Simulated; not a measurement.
Coupled-cluster run, C2H5ClGe, SMILES `C=[C](Cl)[GeH3]`.

```yaml
crystal:
  periodic: [false, false, false]
  atoms:
    - {symbol: C, position_ang: [0.566818, 1.473163, -0.234353]}
    - {symbol: C, position_ang: [0.493308, 0.170971, -0.465725]}
    - {symbol: Cl, position_ang: [1.491907, -0.560434, -1.685450]}
    - {symbol: Ge, position_ang: [-0.687103, -1.061542, 0.477406]}
    - {symbol: H, position_ang: [-0.060410, 1.921520, 0.527904]}
    - {symbol: H, position_ang: [1.239280, 2.123007, -0.783967]}
    - {symbol: H, position_ang: [-1.634319, -1.721391, -0.533533]}
    - {symbol: H, position_ang: [0.160487, -2.139084, 1.166629]}
    - {symbol: H, position_ang: [-1.481369, -0.252510, 1.513988]}
basis:
  gaussian: {orbitals: def2-TZVPP}
correlation: {method: ccsd_t}
output: {orbitals: {seedname: orbitals}}
```

```sh
$ dft run in.yaml --threads 4 --pin off --events-out ev --progress --plain --max-ram 10444MiB
```

Log, shortened:

```
Functional definition: HF
1335 factors; integrals over basis functions are off by at most 8.4e-4 eV
mean field evaluation 1: about -71114.8903 eV, gradient 2.7e1 eV
mean field evaluation 2: about -71115.1028 eV, gradient 2.7e1 eV
mean field evaluation 4: about -71117.4448 eV, gradient 3.6e0 eV
mean field evaluation 8: about -71117.5005 eV, gradient 3.5e-1 eV
mean field -71117.50147489 eV, -2613.5199740283 hartree, gradient 6.2e-6 eV, S^2 0.000000; 0 other end points of the search recorded, 0 dependent functions left out
16 core orbitals not correlated: weight in the atoms' cores, before any rotation towards them, 1.000 or more for the frozen orbitals, at most 0.000 for the correlated occupied ones
reference -71117.50147489 eV, -2613.5199740283 hartree; 17, 17 occupied and 189, 189 virtual orbitals, 1335 factors
second order -21.13400945 eV of doubles, -0.00000000 eV of singles
cycle   1  -21.45699946 eV  change   -3.2e-1 eV  update   1.1e-1
cycle   2  -22.11927051 eV  change   -6.6e-1 eV  update   3.3e-2
cycle   3  -22.22173293 eV  change   -1.0e-1 eV  update   1.5e-2
cycle   4  -22.21321362 eV  change    8.5e-3 eV  update   3.9e-3
cycle   5  -22.21391251 eV  change   -7.0e-4 eV  update   1.6e-3
cycle   6  -22.21404397 eV  change   -1.3e-4 eV  update   4.0e-4
cycle   7  -22.21399801 eV  change    4.6e-5 eV  update   1.7e-4
cycle   8  -22.21401684 eV  change   -1.9e-5 eV  update   5.4e-5
cycle   9  -22.21402179 eV  change   -5.0e-6 eV  update   2.2e-5
perturbative correction -0.96910758 eV, -0.0356140467 hartree
Total energy: -71140.68460426 eV, -2614.3719383186 hartree
```

It took 56 s on 4 threads of an Intel Xeon on a shared host, with 3.5 GiB of host memory at the peak.

Correlation energy per correlated electron: -0.682 eV. T1 diagnostic: 0.0115.
